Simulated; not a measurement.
Two structures of C$_{2}$H$_{6}$OSi, singlet, reached by relaxing down either side of one saddle point (PBE0-D4/def2-TZVP). Energies are electronic, without zero-point energy. Program: an electronic-structure code. Basis: def2-TZVPP and def2-QZVPP. Cores are frozen in the correlated methods. Extrapolation: Hartree–Fock as exp(−7.88 √X), correlation as X^−2.97. First:

```xyz
10
angstrom
H -0.1580 2.3389 -1.3446
Si 0.4919 1.3516 -0.4533
C -0.6734 -0.1854 -0.2636
C -0.2132 -1.3333 0.5922
O -1.7411 -0.1962 -0.8291
H 0.7448 1.9409 0.8896
H 1.7969 0.9117 -1.0172
H -0.0136 -0.9797 1.6088
H -0.9664 -2.1216 0.6115
H 0.7323 -1.7269 0.2057
```

Second:

```xyz
10
angstrom
H -1.7165 1.3478 -0.3776
Si 1.0437 1.1268 -0.5789
C -0.3035 0.1073 -0.0600
C -0.1303 -1.3122 0.3440
O -1.6129 0.4086 -0.1911
H 0.7030 2.5747 -0.5967
H 2.3172 0.7823 0.0929
H -0.5825 -1.4671 1.3298
H -0.6410 -1.9813 -0.3563
H 0.9230 -1.5870 0.3938
```

Task: Which bonds change from the first to the second?

Result: C₂H₆OSi (CC(=O)[SiH3]) → C₂H₆OSi (CC(O)=[SiH2]); bonds formed: H1–O5; bonds broken: H1–Si2.

Task: Give the saddle point's structure and its height above each. (An estimate is asked for; the value comes from the calculation.)

Result: Computed: 240.8 kJ/mol above the first and 131.0 kJ/mol above the second (CCSD(T) at an estimated basis limit (MP2 extrapolated from triple and quadruple zeta, plus CCSD(T) − MP2 in triple zeta)).
```csv
atom,x (Å),y (Å),z (Å)
H1,-1.0246,1.2775,-1.2371
Si2,0.6794,1.5879,-0.4805
C3,-0.3746,-0.0340,-0.1858
C4,-0.2724,-1.3067,0.5478
O5,-1.4111,0.1923,-0.8655
H6,1.0060,2.0627,0.9129
H7,2.0218,1.0741,-0.9359
H8,-0.1122,-1.0838,1.6073
H9,-1.1464,-1.9463,0.4187
H10,0.6342,-1.8238,0.2183
```

No T1 diagnostic of these runs exceeds 0.018. The restricted Hartree–Fock reference is unstable towards an unrestricted one at one or more of these structures. The start structure is not quite a true minimum (one mode of 27i cm⁻¹).

For scale, one of the runs: CCSD(T)/def2-TZVPP, 219 basis functions (an equivalent command: `dft run in.yaml --threads 4`). Time: 52 s of wall clock on 4 CPU threads; the host was shared. Peak host memory: 3.4 GiB.
